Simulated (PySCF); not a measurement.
# Frontier orbitals and the lowest excitations

Species: Mo(SbMe3)(CO)5, C8H9MoO5Sb (singlet state).
Cartesian coordinates in Å at the PBE0-D3(BJ)/def2-SVP level; atoms count from 1:
```
atom  x, y, z in Å
Mo1   -0.0153   -0.0250   -1.8462
Sb2    0.0007    0.0051    0.8953
C3     1.7546    0.7416    1.8841
C4    -1.4939    1.1776    1.8888
C5    -0.2498   -1.8509    1.9385
H6     1.6321    0.6900    2.9748
H7     1.9274    1.7830    1.5789
H8     2.6195    0.1364    1.5785
H9    -1.3917    2.2267    1.5781
H10   -2.4883    0.8161    1.5909
H11   -1.3824    1.1005    2.9792
H12   -1.2160   -2.2924    1.6570
H13    0.5528   -2.5410    1.6432
H14   -0.2189   -1.6886    3.0249
C15   -0.0312   -0.0364   -3.8403
O16   -0.0399   -0.0438   -4.9880
C17    2.0244    0.0080   -1.8462
O18    3.1702    0.0268   -1.8430
C19   -2.0543   -0.0573   -1.8079
O20   -3.2000   -0.0756   -1.7840
C21   -0.0490    2.0138   -1.8393
O22   -0.0708    3.1597   -1.8330
C23    0.0195   -2.0648   -1.8200
O24    0.0427   -3.2103   -1.8046
```

Method: TDDFT CAM-B3LYP/def2-SVPD, vertical, gas phase, core orbitals frozen in the response, def2 core potentials past Kr (PySCF). Spin–orbit coupling is left out.

Kohn–Sham orbitals with the atoms that hold most of them (Löwdin shares over 4%, at most four atoms):

| orbital | ε (eV) | atoms |
| --- | --- | --- |
| LUMO+2 | -0.25 | C21 20%, C23 19%, O22 14%, O24 14% |
| LUMO+1 | -0.25 | C17 19%, C19 19%, O18 14%, O20 14% |
| LUMO | -0.54 | C19 11%, C17 11%, C23 11%, C21 11% |
| HOMO | -7.62 | Mo1 54%, C15 8%, O16 7%, C19 6% |
| HOMO-1 | -7.62 | Mo1 54%, C15 7%, O16 7%, C21 6% |
| HOMO-2 | -7.82 | Mo1 52%, C19 6%, C17 6%, C21 6% |
| HOMO-3 | -9.25 | Sb2 34%, Mo1 19%, C3 8%, C4 8% |

Within 0.005 eV of a neighbour in this list lie HOMO-1/HOMO and LUMO+1/LUMO+2.

(1) The HOMO–LUMO gap is 7.08 eV. Where does the response calculation put the lowest singlet, and from which orbitals?

Results:

(1) S1 is at 3.73 eV (f = 0.0000), 3.35 eV below the gap, made of HOMO-2→LUMO (61%), HOMO-1/HOMO→LUMO+1/LUMO+2 (≥26%). Its leading pair isn't HOMO and LUMO; the energies of that pair differ by 7.28 eV. 

For S1 the Löwdin share of molybdenum is 52% in HOMO-2 and at most 11% in LUMO.

Next come S2 at 3.75 eV (f 0.0000), HOMO-1/HOMO→LUMO+1/LUMO+2 (≥96%); S3 at 3.77 eV (f 0.0018), HOMO-1/HOMO→LUMO (72%), HOMO-2→LUMO+1/LUMO+2 (25%); S4 at 3.78 eV (f 0.0018), HOMO-1/HOMO→LUMO (72%), HOMO-2→LUMO+1/LUMO+2 (25%); S5 at 3.90 eV (f 0.0001), HOMO-1/HOMO→LUMO+1/LUMO+2 (≥43%), HOMO-2→LUMO (37%).

Orbitals of the list HOMO-3 to LUMO+2 that lie within 0.01 eV of each other are written together with a slash and their weights summed (≥ marks a lower bound); for degenerate orbitals outside that list single weights are arbitrary.

Timing: the TDDFT CAM-B3LYP/def2-SVPD run behind this (24 atoms in its input) took 2.7 min of wall time on 2 threads of AMD EPYC 9R45, with a peak memory of 4.2 GiB. The host was shared with other jobs.
